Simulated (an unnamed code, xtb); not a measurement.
System: C2H3, net charge 1, singlet state. It need not be the lowest isomer of its formula. Structure: the hydrogen-bridged (non-classical) vinyl cation, or protonated acetylene, with C2v symmetry.

Atoms: C1, C2, H3, H4, H5. Bonds: C1-C2, C1-H3, C2-H4; H5 bridges C1 and C2.

Optimised bond lengths (Å) and angles (degrees) at several levels: GFN-FF with xtb; PBE/def2-TZVP with the unnamed code; wB97X-V/def2-TZVP with the unnamed code.

```tsv
coordinate	GFN-FF	PBE/def2-TZVP	wB97X-V/def2-TZVP
C1-C2	1.361	?	1.219
C1-H3	1.088	?	1.082
C2-C1-H3	131.8	?	179.7
```

### Question
Fill in the missing entries.

### Answer

- C1-C2, PBE/def2-TZVP: 1.229
- C1-H3, PBE/def2-TZVP: 1.087
- C2-C1-H3, PBE/def2-TZVP: 179.9
